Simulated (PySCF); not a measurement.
Species: C₃H₁₀O₂Si.
Z-matrix (Å and degrees, PBE0-D3(BJ)/def2-SVP geometry), rows numbered from 1:
```
C 
C   1  1.5109
O   2  1.4046  1  109.57
Si  3  1.6660  2  125.11  1   173.17
C   4  1.8566  3  112.34  2    73.27
O   4  1.6567  3  107.12  2  -169.38
H   1  1.1006  2  110.93  3   179.76
H   1  1.1002  2  110.34  3    59.41
H   1  1.1003  2  110.41  3   -59.87
H   2  1.1080  1  109.72  3  -121.40
H   2  1.1084  1  109.98  3   121.74
H   4  1.4998  3  107.22  2   -49.37
H   5  1.1010  4  110.83  3   176.88
H   5  1.1012  4  111.16  3   -63.04
H   5  1.1009  4  110.21  3    57.12
H   6  0.9615  4  115.95  3    51.65
```

Level: CAM-B3LYP/def2-SVPD in PySCF, non-relativistic, on one gas-phase PBE0-D3(BJ)/def2-SVP geometry that isn't relaxed in the solvent. The solvent is an IEF-PCM continuum (Bondi radii, 1.10 Å for H, scaled by 1.2), and excitations are vertical TDDFT with non-equilibrium linear response and a frozen core. Specific hydrogen bonds and non-electrostatic terms are outside this model.

Gas-phase singlets (H = HOMO, L = LUMO):

| state | E (eV) | λ (nm) | f | leading configurations |
| --- | --- | --- | --- | --- |
| S1 | 7.483 | 166 | 0.000 | H→L 83% |
| S2 | 7.717 | 161 | 0.007 | H→L+1 76% |
| S3 | 8.083 | 153 | 0.012 | H-2→L 36%, H→L+2 15%, H-1→L 14% |
| S4 | 8.223 | 151 | 0.062 | H→L+2 44%, H-1→L 12%, H→L+3 12% |
| S5 | 8.517 | 146 | 0.006 | H-1→L 51%, H-2→L 16% |

Question: Give the list for chloroform (ε = 4.711), n² = 2.09.

Answer: 
```
state  E (eV)  λ (nm)      f           leading configurations  change by rank (eV)
   S1   7.540     164  0.000                          H→L 83%               +0.057
   S2   7.806     159  0.007                        H→L+1 74%               +0.089
   S3   8.185     151  0.043   H→L+2 45%, H-2→L 23%, H→L+1 8%               +0.102
   S4   8.289     150  0.055  H-1→L 24%, H-2→L 15%, H→L+2 12%               +0.066
   S5   8.591     144  0.017  H-1→L 42%, H-2→L 17%, H→L+4 10%               +0.074
```

Question: Give the list for tetrahydrofuran (ε = 7.426), n² = 1.97.

Answer: 
```tsv
state	E (eV)	λ (nm)	f	leading configurations	change by rank (eV)
S1	7.548	164	0.000	H→L 84%	+0.065
S2	7.827	158	0.007	H→L+1 73%, H→L+4 8%	+0.110
S3	8.198	151	0.046	H→L+2 48%, H-2→L 21%, H→L+1 8%	+0.115
S4	8.308	149	0.050	H-1→L 25%, H-2→L 17%, H-3→L 11%	+0.085
S5	8.601	144	0.016	H-1→L 42%, H-2→L 17%, H→L+4 10%	+0.084
```

Question: The ground-state energy changes by -0.195 eV from gas to tetrahydrofuran. By how much does the total energy of gas-phase S1 change?

Answer: E(S1) = E(S0) + excitation energy, so it changes by -0.195 + 0.065 = -0.130 eV: it is lowered less than the ground state, which is what a blue shift means. This is the vertical state, with the slow part of the continuum still set for S0.

Question: How do the frontier levels move from gas to tetrahydrofuran?

Answer: 
| orbital | gas (eV) | solvent (eV) | change (eV) | Löwdin shares, gas | Löwdin shares, solvent |
| --- | --- | --- | --- | --- | --- |
| LUMO+2 | 1.73 | 1.86 | +0.13 | C1 16 %, C5 14 %, H7 8 %, Si4 7 % | C1 15 %, C5 14 %, Si4 7 %, O6 7 % |
| LUMO+1 | 1.47 | 1.68 | +0.21 | C2 13 %, H10 12 %, O6 10 %, C5 8 % | C2 12 %, O6 11 %, H10 10 %, C1 9 % |
| LUMO | 1.04 | 1.13 | +0.09 | Si4 29 %, O6 24 %, H16 14 %, O3 8 % | Si4 31 %, O6 24 %, H16 10 %, O3 9 % |
| HOMO | -9.32 | -9.28 | +0.04 | O3 44 %, Si4 11 %, C5 10 %, C2 10 % | O3 43 %, C2 11 %, Si4 11 %, C5 11 % |
| HOMO-1 | -10.19 | -10.18 | +0.01 | O3 42 %, C2 11 %, Si4 11 %, C1 9 % | O3 43 %, C2 12 %, C1 11 %, Si4 10 % |
| HOMO-2 | -10.37 | -10.32 | +0.05 | O6 22 %, O3 17 %, Si4 12 %, C2 11 % | O6 19 %, O3 13 %, Si4 13 %, C5 13 % |
| HOMO-3 | -11.17 | -11.20 | -0.03 | O6 57 %, C5 9 %, Si4 8 %, O3 6 % | O6 57 %, C5 8 %, Si4 8 %, O3 6 % |

The HOMO–LUMO gap goes from 10.36 to 10.41 eV.

Timing: 3 timed runs behind this (TDDFT CAM-B3LYP/def2-SVPD; inputs of 16 atoms) took 32 to 37 s of wall time each, on one thread (processor not recorded).
